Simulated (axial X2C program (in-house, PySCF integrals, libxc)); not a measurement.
## Testing model relations on TsCl

A bond curve at the r2SCAN0 level, with spin–orbit coupling, was computed with an in-house relativistic program for diatomic molecules (basis Ts dyall-cv3z [14s16p11d8f1g], Cl dyall-av3z [9s8p3d2f] (cores contracted in-house)) for the state Ω = 0 (closed shell). Its fit gives Re = 2.6639 Å, ωe = 284.7 cm⁻¹, ωexe = 0.858 cm⁻¹ and αe = 2.996e-04 cm⁻¹; the masses are 294.0000 and 34.9689 u. Two-component means X2C with spin–orbit coupling and atomic mean-field Coulomb and Gaunt terms.

(1) Find the reduced mass, Be and the force constant.

(2) Give B0, the J = 1←0 line in GHz and the most populated J at 300 K (kT = 208.5 cm⁻¹).

(3) Estimate the centrifugal constant by the Kratzer relation.

(4) A Morse curve ties αe to the other constants (Pekeris). How well does that hold?

(5) Where do the fundamental and the first overtone lie?

Occupations by symmetry block were frozen at the best pattern of an incomplete PBE0 search.

## Answers

(1) From the r2SCAN0 values: μ = 31.2518 u. Be = 16.8576/(μ Re²) = 0.07601 cm⁻¹. k = 5.8918×10⁻⁷ μ ωe² = 1.49 mdyn/Å.

(2) B0 = Be − αe/2 = 0.07586 cm⁻¹; 2B0 = 4.549 GHz; J(max) ≈ √(kT/2B0) − 1/2 = 36.6, so J = 37.

(3) D = 4Be³/ωe² = 2.17e-08 cm⁻¹.

(4) αe(Morse) = 6Be²/ωe × (√(ωexe/Be) − 1) = 2.873e-04 cm⁻¹; the r2SCAN0 curve gives 2.996e-04 cm⁻¹, a ratio of 0.96.

(5) ν(1←0) = ωe − 2ωexe = 283.0 cm⁻¹; ν(2←0) = 2ωe − 6ωexe = 564.3 cm⁻¹.

Run time: a run of the calculation behind this (2 atoms in its input) took 12 s of wall time on one thread of Intel Xeon at 2.3 GHz. The host was shared with other jobs, which can slow a run.
